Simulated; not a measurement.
Breaking the Br1–F2 bond in BrF (multiplicity 1 held). Energies count from the point at 1.774 Å.


R- and RO- levels are restricted; in cc, def2 and unpolarised 6-31G sets they are followed outwards from rest. Active spaces are followed from rest. Levels need not reach the same state.

Cores are frozen in the correlated methods. Filled d and f shells under p-block atoms count as core.

Run with an electronic-structure code (Gaussian orbitals). Each number belongs to the level named beside it.

R-PBE/cc-pVTZ gives 4.389 eV for the energy at R = 7.097 Å.

How do the other levels lie against it? Give each less PBE: R-r2SCAN/cc-pVTZ, R-wB97X-V/cc-pVTZ, R-CCSD(T)/cc-pVTZ, SC-NEVPT2 on CASSCF(14,8)/cc-pVTZ, FIC-MRCISD+Q on CASSCF(14,8)/cc-pVTZ.

R-r2SCAN/cc-pVTZ 0.365; R-wB97X-V/cc-pVTZ 2.795; R-CCSD(T)/cc-pVTZ -3.360; SC-NEVPT2 on CASSCF(14,8)/cc-pVTZ -1.761; FIC-MRCISD+Q on CASSCF(14,8)/cc-pVTZ -2.013 eV. 2 of 5 lie above PBE; the widest gap is to R-CCSD(T)/cc-pVTZ. That value falls far below both multireference levels because restricted coupled cluster breaks down on a bond stretched this far: it is a failure of the method, not the bond's true energy.

Doubts at one or more of the structures used: a restricted determinant that unrestricted orbitals would lower (R-PBE/cc-pVTZ, R-r2SCAN/cc-pVTZ, R-wB97X-V/cc-pVTZ, R-CCSD(T)/cc-pVTZ); other coupled-cluster roots lie near (R-CCSD(T)/cc-pVTZ); T1 above 0.05 (R-CCSD(T)/cc-pVTZ).

The program is a quantum-chemistry and plane-wave code.
